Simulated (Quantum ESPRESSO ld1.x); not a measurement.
Input file for ld1.x (Quantum ESPRESSO 7.5):

```
 &input
    atom='Ce',
    iswitch=1,
    rel=2,
    dft='RXC-VWN',
    config='[Ne]',
    rel_dist='average',
    verbosity='high',
    lsmall=.true.,
    prefix='ld1',
    max_out_wfc=37,
    file_charge='ld1.rho',
 /
```

It prints (banner and zero overlaps left out):

```
     Program LD1 v.7.5 starts

     --------------------------- All-electron run ----------------------------

     dirac relativistic calculation

     atomic number is 58.00
     dft =RXC-VWN   lsd =0 sic =0 latt =0  beta=0.20 tr2=1.0E-14
     Exchange-correlation= RXC-VWN
                           (   3   2   0   0   0   0   0)
     mesh =2085 r(mesh) = 100.64072 a.u. xmin = -8.00 dx = 0.00800
     1 Ry =  13.60569312 eV, c = 137.03599908

     n l j   nl                  e(Ry)          e(Ha)          e(eV)
     Spin orbit split results
     1 0 0.5 1S 1( 2.00)   -3194.368822198   -1597.184411099 -43461.6019165
     2 0 0.5 2S 1( 2.00)    -709.052881061    -354.526440531  -9647.1559077
     2 1 0.5 2P 1( 2.00)    -687.341422693    -343.670711347  -9351.7564679
     2 1 1.5 2P 1( 4.00)    -653.422368305    -326.711184152  -8890.2642229
     Averaged results
     1 0     1S 1( 2.00)   -3194.368822198   -1597.184411099 -43461.6019165
     2 0     2S 1( 2.00)    -709.052881061    -354.526440531  -9647.1559077
     2 1     2P 1( 6.00)    -664.728719768    -332.364359884  -9044.0949712

     final scf error:  1.2E-16 reached in  12 iterations

     Etot =  -12957.924573 Ry,   -6478.962286 Ha, -176301.545246 eV

     Ekin =   14061.870860 Ry,    7030.935430 Ha,  191321.499653 eV
     Encl =  -28058.487264 Ry,  -14029.243632 Ha, -381755.167207 eV
     Eh   =    1205.243592 Ry,     602.621796 Ha,   16398.174446 eV
     Exc  =    -166.551760 Ry,     -83.275880 Ha,   -2266.052138 eV

     normalization and overlap integrals

     s(1S/1S) =  1.000000  <r> =   0.0246  <r2> =    0.0008  r(max) =   0.0158
     LC norm =  0.95416718 + SC norm =  0.04583282 =  1.00000000
     s(2S/2S) =  1.000000  <r> =   0.1031  <r2> =    0.0125  r(max) =   0.0889
     LC norm =  0.98965628 + SC norm =  0.01034372 =  1.00000000
     s(2P/2P) =  1.000000  <r> =   0.0863  <r2> =    0.0091  r(max) =   0.0677
     LC norm =  0.98968200 + SC norm =  0.01031800 =  1.00000000
     s(2P/2P) =  1.000000  <r> =   0.0921  <r2> =    0.0103  r(max) =   0.0722
     LC norm =  0.99025021 + SC norm =  0.00974979 =  1.00000000

     LC charge =  9.82801174 + SC charge =  0.17198826 = 10.00000000

     ------------------------ End of All-electron run ------------------------
```

Run on one thread of a shared host, so times are rough (Intel(R) Xeon(R) Processor @ 2.60GHz): 0.47 s of CPU time, 0.52 s wall, 12 iterations on 2085 mesh points.
